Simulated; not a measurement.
# Molecular dynamics of CH6AlF2N

input.yaml

```yaml
crystal:
  periodic: [false, false, false]
  atoms:
    - { symbol: Al, position_ang: [-0.7764, -0.7445, -0.7096] }
    - { symbol: C, position_ang: [1.0166, -0.5237, 0.6969] }
    - { symbol: F, position_ang: [-0.3509, -1.1781, -2.2389] }
    - { symbol: F, position_ang: [-1.9969, -1.531, 0.0655] }
    - { symbol: H, position_ang: [0.232, 0.5436, 0.2383] }
    - { symbol: "N", position_ang: [-0.6328, 1.4419, -0.2717] }
    - { symbol: H, position_ang: [1.8818, 0.1402, 0.7272] }
    - { symbol: H, position_ang: [0.692, -0.7052, 1.7219] }
    - { symbol: H, position_ang: [1.4336, -1.4736, 0.336] }
    - { symbol: H, position_ang: [-0.256, 2.1032, -0.9357] }
    - { symbol: H, position_ang: [-1.2431, 1.9273, 0.3701] }
magnetization:
  spin_polarized: true
basis:
  gaussian: { orbitals: STO-3G }
hamiltonian:
  xc: pbe0
md:
  timestep: 0.5
  n_steps: 150
  ensemble: nve
  temperature: 1000.0
  initial_velocities: maxwell_boltzmann
  seed: 626301
```

Command:

```bash
$ dft run input.yaml --threads 1 --pin off --max-ram 2048MiB --backend cpu --events-out ev --progress --plain --runs-dir out
```

It starts from a rough guess of a transition structure, not a stationary point.

Output, in part (one step line in 3, the closing report, with atoms numbered from 0):

```
md step     0: t =     0.00 fs  T =  1000.0 K  F+E_penalty+E_count = -14454.60220237 eV  E_kin = 1.163340 eV  conserved = -14453.43886238 eV  (23 SCF iters)
md step     3: t =     1.50 fs  T =   736.7 K  F+E_penalty+E_count = -14454.28830797 eV  E_kin = 0.856980 eV  conserved = -14453.43132787 eV  (27 SCF iters)
md step     6: t =     3.00 fs  T =   652.3 K  F+E_penalty+E_count = -14454.19008003 eV  E_kin = 0.758791 eV  conserved = -14453.43128933 eV  (27 SCF iters)
md step     9: t =     4.50 fs  T =   870.6 K  F+E_penalty+E_count = -14454.44588156 eV  E_kin = 1.012768 eV  conserved = -14453.43311356 eV  (26 SCF iters)
md step    12: t =     6.00 fs  T =  1097.1 K  F+E_penalty+E_count = -14454.71425368 eV  E_kin = 1.276357 eV  conserved = -14453.43789697 eV  (27 SCF iters)
md step    15: t =     7.50 fs  T =   991.3 K  F+E_penalty+E_count = -14454.58450957 eV  E_kin = 1.153195 eV  conserved = -14453.43131453 eV  (26 SCF iters)
md step    18: t =     9.00 fs  T =  1105.5 K  F+E_penalty+E_count = -14454.72136788 eV  E_kin = 1.286106 eV  conserved = -14453.43526196 eV  (26 SCF iters)
md step    21: t =    10.50 fs  T =  1254.6 K  F+E_penalty+E_count = -14454.89459140 eV  E_kin = 1.459502 eV  conserved = -14453.43508940 eV  (26 SCF iters)
md step    24: t =    12.00 fs  T =  1241.0 K  F+E_penalty+E_count = -14454.87849796 eV  E_kin = 1.443696 eV  conserved = -14453.43480206 eV  (26 SCF iters)
md step    27: t =    13.50 fs  T =  1164.9 K  F+E_penalty+E_count = -14454.78606341 eV  E_kin = 1.355166 eV  conserved = -14453.43089707 eV  (26 SCF iters)
md step    30: t =    15.00 fs  T =  1341.2 K  F+E_penalty+E_count = -14454.99293358 eV  E_kin = 1.560236 eV  conserved = -14453.43269710 eV  (26 SCF iters)
md step    33: t =    16.50 fs  T =  1590.2 K  F+E_penalty+E_count = -14455.28748239 eV  E_kin = 1.849968 eV  conserved = -14453.43751407 eV  (26 SCF iters)
md step    36: t =    18.00 fs  T =  1552.2 K  F+E_penalty+E_count = -14455.23791453 eV  E_kin = 1.805717 eV  conserved = -14453.43219796 eV  (24 SCF iters)
md step    39: t =    19.50 fs  T =  1718.4 K  F+E_penalty+E_count = -14455.43181115 eV  E_kin = 1.999054 eV  conserved = -14453.43275723 eV  (24 SCF iters)
md step    42: t =    21.00 fs  T =  2020.7 K  F+E_penalty+E_count = -14455.79097800 eV  E_kin = 2.350748 eV  conserved = -14453.44023049 eV  (25 SCF iters)
md step    45: t =    22.50 fs  T =  1802.2 K  F+E_penalty+E_count = -14455.53016117 eV  E_kin = 2.096537 eV  conserved = -14453.43362456 eV  (26 SCF iters)
md step    48: t =    24.00 fs  T =  1584.7 K  F+E_penalty+E_count = -14455.27337084 eV  E_kin = 1.843524 eV  conserved = -14453.42984659 eV  (26 SCF iters)
md step    51: t =    25.50 fs  T =  1771.0 K  F+E_penalty+E_count = -14455.49527812 eV  E_kin = 2.060253 eV  conserved = -14453.43502556 eV  (25 SCF iters)
md step    54: t =    27.00 fs  T =  1819.1 K  F+E_penalty+E_count = -14455.55644683 eV  E_kin = 2.116235 eV  conserved = -14453.44021188 eV  (25 SCF iters)
md step    57: t =    28.50 fs  T =  1424.9 K  F+E_penalty+E_count = -14455.08607658 eV  E_kin = 1.657630 eV  conserved = -14453.42844694 eV  (22 SCF iters)
md step    60: t =    30.00 fs  T =  1569.8 K  F+E_penalty+E_count = -14455.26068571 eV  E_kin = 1.826212 eV  conserved = -14453.43447373 eV  (25 SCF iters)
md step    63: t =    31.50 fs  T =  1821.1 K  F+E_penalty+E_count = -14455.55663433 eV  E_kin = 2.118544 eV  conserved = -14453.43809032 eV  (25 SCF iters)
md step    66: t =    33.00 fs  T =  1717.3 K  F+E_penalty+E_count = -14455.42955195 eV  E_kin = 1.997835 eV  conserved = -14453.43171706 eV  (26 SCF iters)
md step    69: t =    34.50 fs  T =  1815.2 K  F+E_penalty+E_count = -14455.54300330 eV  E_kin = 2.111705 eV  conserved = -14453.43129816 eV  (25 SCF iters)
md step    72: t =    36.00 fs  T =  2169.4 K  F+E_penalty+E_count = -14455.95999163 eV  E_kin = 2.523787 eV  conserved = -14453.43620464 eV  (26 SCF iters)
md step    75: t =    37.50 fs  T =  2376.8 K  F+E_penalty+E_count = -14456.19978485 eV  E_kin = 2.765028 eV  conserved = -14453.43475669 eV  (22 SCF iters)
md step    78: t =    39.00 fs  T =  2500.0 K  F+E_penalty+E_count = -14456.34203260 eV  E_kin = 2.908335 eV  conserved = -14453.43369742 eV  (24 SCF iters)
md step    81: t =    40.50 fs  T =  2680.3 K  F+E_penalty+E_count = -14456.55406675 eV  E_kin = 3.118106 eV  conserved = -14453.43596045 eV  (25 SCF iters)
md step    84: t =    42.00 fs  T =  2671.8 K  F+E_penalty+E_count = -14456.54511964 eV  E_kin = 3.108172 eV  conserved = -14453.43694810 eV  (26 SCF iters)
md step    87: t =    43.50 fs  T =  2379.8 K  F+E_penalty+E_count = -14456.20045360 eV  E_kin = 2.768463 eV  conserved = -14453.43199064 eV  (26 SCF iters)
md step    90: t =    45.00 fs  T =  2249.6 K  F+E_penalty+E_count = -14456.05035042 eV  E_kin = 2.617009 eV  conserved = -14453.43334115 eV  (26 SCF iters)
md step    93: t =    46.50 fs  T =  2237.2 K  F+E_penalty+E_count = -14456.03718815 eV  E_kin = 2.602621 eV  conserved = -14453.43456753 eV  (23 SCF iters)
md step    96: t =    48.00 fs  T =  2158.4 K  F+E_penalty+E_count = -14455.94865292 eV  E_kin = 2.510895 eV  conserved = -14453.43775767 eV  (26 SCF iters)
md step    99: t =    49.50 fs  T =  1829.2 K  F+E_penalty+E_count = -14455.56070242 eV  E_kin = 2.127983 eV  conserved = -14453.43271942 eV  (26 SCF iters)
md step   102: t =    51.00 fs  T =  1618.3 K  F+E_penalty+E_count = -14455.31796728 eV  E_kin = 1.882687 eV  conserved = -14453.43528062 eV  (26 SCF iters)
md step   105: t =    52.50 fs  T =  1372.3 K  F+E_penalty+E_count = -14455.03072128 eV  E_kin = 1.596492 eV  conserved = -14453.43422888 eV  (27 SCF iters)
md step   108: t =    54.00 fs  T =  1103.7 K  F+E_penalty+E_count = -14454.71572362 eV  E_kin = 1.284019 eV  conserved = -14453.43170470 eV  (27 SCF iters)
md step   111: t =    55.50 fs  T =  1078.9 K  F+E_penalty+E_count = -14454.68747914 eV  E_kin = 1.255079 eV  conserved = -14453.43240046 eV  (25 SCF iters)
md step   114: t =    57.00 fs  T =  1266.4 K  F+E_penalty+E_count = -14454.90742406 eV  E_kin = 1.473204 eV  conserved = -14453.43421973 eV  (27 SCF iters)
md step   117: t =    58.50 fs  T =  1436.3 K  F+E_penalty+E_count = -14455.10824904 eV  E_kin = 1.670914 eV  conserved = -14453.43733550 eV  (26 SCF iters)
md step   120: t =    60.00 fs  T =  1389.6 K  F+E_penalty+E_count = -14455.04917531 eV  E_kin = 1.616619 eV  conserved = -14453.43255641 eV  (26 SCF iters)
md step   123: t =    61.50 fs  T =  1405.5 K  F+E_penalty+E_count = -14455.07034229 eV  E_kin = 1.635070 eV  conserved = -14453.43527200 eV  (27 SCF iters)
md step   126: t =    63.00 fs  T =  1348.8 K  F+E_penalty+E_count = -14455.00225249 eV  E_kin = 1.569061 eV  conserved = -14453.43319197 eV  (27 SCF iters)
md step   129: t =    64.50 fs  T =  1356.4 K  F+E_penalty+E_count = -14455.01077580 eV  E_kin = 1.577901 eV  conserved = -14453.43287490 eV  (27 SCF iters)
md step   132: t =    66.00 fs  T =  1511.0 K  F+E_penalty+E_count = -14455.19086435 eV  E_kin = 1.757809 eV  conserved = -14453.43305531 eV  (26 SCF iters)
md step   135: t =    67.50 fs  T =  1780.2 K  F+E_penalty+E_count = -14455.50848722 eV  E_kin = 2.070945 eV  conserved = -14453.43754188 eV  (26 SCF iters)
md step   138: t =    69.00 fs  T =  1760.2 K  F+E_penalty+E_count = -14455.48394540 eV  E_kin = 2.047706 eV  conserved = -14453.43623935 eV  (26 SCF iters)
md step   141: t =    70.50 fs  T =  1616.0 K  F+E_penalty+E_count = -14455.31141409 eV  E_kin = 1.879957 eV  conserved = -14453.43145723 eV  (26 SCF iters)
md step   144: t =    72.00 fs  T =  1732.6 K  F+E_penalty+E_count = -14455.45143069 eV  E_kin = 2.015603 eV  conserved = -14453.43582795 eV  (26 SCF iters)
md step   147: t =    73.50 fs  T =  1715.1 K  F+E_penalty+E_count = -14455.43068669 eV  E_kin = 1.995290 eV  conserved = -14453.43539691 eV  (26 SCF iters)
md step   150: t =    75.00 fs  T =  1532.4 K  F+E_penalty+E_count = -14455.21595242 eV  E_kin = 1.782700 eV  conserved = -14453.43325252 eV  (23 SCF iters)
Total energy: -14455.21597152 eV, -531.2193888562 hartree
Atom 0 at    -0.433720    -1.002730    -0.418086 Å, force     4.107255     0.710194    -1.702886 eV/Å
Atom 1 at     1.131032    -1.380541     0.624613 Å, force     2.685344     5.330838    -0.383051 eV/Å
Atom 2 at    -0.408486    -0.746287    -2.015532 Å, force     0.562581    -0.220603    -0.723044 eV/Å
Atom 3 at    -1.904727    -1.101815    -0.004259 Å, force    -4.487971    -0.601663     1.972892 eV/Å
Atom 4 at    -1.020654     2.398669    -0.343768 Å, force     0.943533     2.680502     1.191608 eV/Å
Atom 5 at    -1.248407     1.543272    -0.796381 Å, force     0.410038    -3.244154    -0.053368 eV/Å
Atom 6 at     1.384671    -0.195384     0.855350 Å, force    -0.844687    -3.087628    -0.328685 eV/Å
Atom 7 at     0.985694    -1.735286     1.652773 Å, force     0.388122    -0.772811    -0.335944 eV/Å
Atom 8 at     2.183171    -1.592933     0.143609 Å, force    -2.760557    -0.713175     1.120938 eV/Å
Atom 9 at    -1.176449     1.716856    -1.812033 Å, force    -0.113637     0.145666    -0.575618 eV/Å
Atom 10 at    -2.249840     1.429165    -0.584133 Å, force    -0.890023    -0.227166    -0.182843 eV/Å
Dipole moment:    -0.186165     0.559985     0.037583 e Å
```

The run went to its last step. The conserved energy stayed within 1 meV per atom of its start (net change 0.51 meV per atom), so the integration is sound. The system heated up, since it started high on the potential surface and ran downhill. A run of 0.075 ps of so small a system gives no equilibrium averages. The orbitals stay closed-shell, which can raise the energy where a bond breaks towards radicals; this wasn't checked here. Limits of this set-up: minimal basis.

The step under study would form Al1–N6, C2–H5 and break Al1–C2, H5–N6. These pairs go: Al1–N6 2.23 → 2.70 Å, C2–H5 1.40 → 4.46 Å, Al1–C2 2.29 → 1.92 Å, H5–N6 1.35 → 0.99 Å. In the last frame they stand as before the step (other bonds may differ from the relaxed reactants and products). Also parted: Al1–H5 1.89 → 3.45 Å. It ends as CH3AlF2 + H3N. Pairs count as bonded within 1.25 times the sum of covalent radii (0.12 Å more for H–H).

Last frame:

```xyz
11
Properties=species:S:1:pos:R:3
Al -0.434 -1.003 -0.418
C 1.131 -1.381 0.625
F -0.408 -0.746 -2.015
F -1.905 -1.102 -0.004
H -1.021 2.399 -0.344
N -1.248 1.543 -0.796
H 1.385 -0.195 0.855
H 0.986 -1.735 1.653
H 2.183 -1.593 0.144
H -1.176 1.717 -1.812
H -2.250 1.429 -0.584
```

The run took 8.2 min on 1 thread of Arm Neoverse V1 (shared host), peak memory 0.13 GiB.
